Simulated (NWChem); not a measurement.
# C₃H₅FO₂; SMILES CC1(F)OCO1

```xyz
11

C     -1.0358     1.3912     0.0000
C      0.0449     0.3526     0.0000
F      1.2516     0.9723     0.0000
O     -0.0164    -0.6039     1.0174
C     -0.0262    -1.5833     0.0000
O     -0.0164    -0.6039    -1.0174
H     -2.0205     0.9079     0.0000
H     -0.9354     2.0209     0.8944
H     -0.9354     2.0209    -0.8944
H     -0.9463    -2.1948     0.0000
H      0.8725    -2.2276     0.0000
```
Atoms are numbered in this order, from 1.

All runs: NWChem. Geometry: optimised at PBE0/def2-SVP. Level: PBE/def2-SVP with SMD (1 M gas to 1 M solution), gas-phase geometry.

```csv
solvent,dielectric constant,solvation free energy (kcal/mol),cavity-dispersion-structure term (kcal/mol),dipole in solution (D)
water,78.4,-3.2,3.3,1.98
dimethyl sulfoxide,46.8,-4.1,0.0,1.94
dichloromethane,8.93,-4.2,-0.1,1.91
diethyl ether,4.24,-4.5,-1.4,1.84
```
